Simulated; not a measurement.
Results of a calculation; reference values are marked as such.
Problem. Spin polarisation of the 4p5 shell in the rubidium ion Rb2+. Start: [Ar] 3d10 4s2 4p(up 2.5, down 2.5); electrons of 4p are moved from spin down to spin up, other shells keep equal spins. Level of theory: scalar-relativistic Kohn-Sham, PBEsol, spin-polarised, spherical densities, finite nucleus; Fermi nuclear charge, rms radius of each element as measured or else 0.836 A^(1/3) + 0.57 fm (a radial shooting solver on a logarithmic mesh with Libxc functionals). Estimate the energy gained and the exchange splitting at a moment of 1 Bohr magnetons.

Solution. At moment 1 the spin-polarisation energy is -0.239 eV and the 4p exchange splitting 0.957 eV, that is 0.957 eV per Bohr magneton; E = -I m^2/4 would give I = 0.955 eV.

Cost: two timed runs behind this needed 0.15 s of wall time each, on one thread (processor not recorded).
